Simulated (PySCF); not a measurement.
The vertical singlet excitations below were computed for one of the candidates. Computed with PySCF 2.14.0, density-fitted response routines, TDDFT CAM-B3LYP/def2-SVPD, vertical, gas phase, core orbitals frozen in the response. Geometries: GFN2-xTB, one conformer each.

```
state  ν̃ (cm⁻¹)       f  main configurations (H = HOMO, L = LUMO)
   S1      41740  0.0086                    H→L (39%), H→L+1 (29%)
   S2      44600  0.0003   H→L+3 (33%), H-1→L (22%), H-1→L+1 (16%)
   S3      47560   0.023                    H→L+1 (56%), H→L (29%)
   S4      49970  0.0001                    H→L+2 (70%), H→L (16%)
   S5      50100   0.036    H→L+4 (60%), H-1→L (16%), H-1→L+2 (8%)
   S6      52490   0.014                H→L+3 (41%), H-1→L+1 (39%)
   S7      54480   0.034    H→L+5 (61%), H-1→L+3 (12%), H→L+2 (9%)
   S8      54960   0.033   H-1→L (43%), H→L+6 (26%), H-1→L+2 (16%)
```

Orbital energies (eV): HOMO-3 -10.11, HOMO-2 -9.76, HOMO-1 -8.13, HOMO -7.42, LUMO 1.07, LUMO+1 1.20, LUMO+2 1.50.

Question: Which candidate is it?
A. `CC1SCCCS1`
B. `C1S[C@H](CC)C1`
C. `SC1CCCC1`

Answer: A. Its S1 lies at 5.17 eV; the nearest of the others has S1 at 5.59 eV. S1 is HOMO→LUMO (39%), HOMO→LUMO+1 (29%). Löwdin shares by element: HOMO sulfur 79%, carbon 9% or more; LUMO sulfur 44%, carbon 12% or more (atoms not listed hold the other 44%). At the same level the other candidates give, for their lowest levels:
- `SC1CCCC1`: 5.59 eV (f 0.006); 6.14 eV (f 0.031); 6.82 eV (f 0.010); 7.41 eV (f 0.012); 7.59 eV (f 0.029); T1 5.15 eV; HOMO -8.05, LUMO 1.06 eV
- `CC[C@@H]1CCS1`: 4.54 eV (f 0.000); 6.03 eV (f 0.037); 6.28 eV (f 0.007); 6.62 eV (f 0.033); 6.95 eV (f 0.054); T1 4.09 eV; HOMO -7.57, LUMO 0.89 eV
Triplets come from the Tamm–Dancoff approximation.

Time and hardware: 3 timed runs behind this (TDDFT CAM-B3LYP/def2-SVPD; inputs of 16 to 17 atoms) took 29 to 62 s of wall time each, on one thread (processor not recorded).
